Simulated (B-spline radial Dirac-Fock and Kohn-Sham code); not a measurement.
Form factor and incoherent scattering function of Sb¹⁹⁺

System: the Sb¹⁹⁺ ion, configuration 1s2 2s2 2p6 3s2 3p6 3d10 4s2 4p2.

The computed values come from a radial finite-basis atomic code: Dirac-Fock densities. f₀ is the Fourier transform of the spherical electron density, S the Waller-Hartree incoherent function, and s = sin θ/λ.

| s (Å⁻¹) | f₀ | S |
| --- | --- | --- |
| 0 | 32.000 | 0.000 |
| 0.06 | 31.882 | 0.130 |
| 0.08 | 31.791 | 0.230 |
| 0.1 | 31.674 | 0.357 |
| 0.12 | 31.533 | 0.509 |
| 0.15 | 31.278 | 0.781 |
| 0.18 | 30.971 | 1.102 |
| 0.23 | 30.357 | 1.726 |
| 0.28 | 29.631 | 2.433 |
| 0.34 | 28.640 | 3.348 |
| 0.42 | 27.175 | 4.607 |
| 0.52 | 25.229 | 6.144 |
| 0.64 | 22.894 | 7.857 |
| 0.79 | 20.171 | 9.803 |
| 0.97 | 17.305 | 11.926 |
| 1.2 | 14.228 | 14.357 |
| 1.48 | 11.205 | 16.903 |
| 1.82 | 8.530 | 19.471 |
| 2.24 | 6.556 | 21.976 |
| 2.76 | 5.337 | 24.252 |
| 3.4 | 4.434 | 26.215 |
| 4.19 | 3.456 | 27.862 |
| 5.16 | 2.472 | 29.129 |

f₀ starts at the number of electrons, 32, and has fallen to half at s ≈ 1.07 Å⁻¹. The sum of ⟨r²⟩ over the electrons is 4.467 bohr².
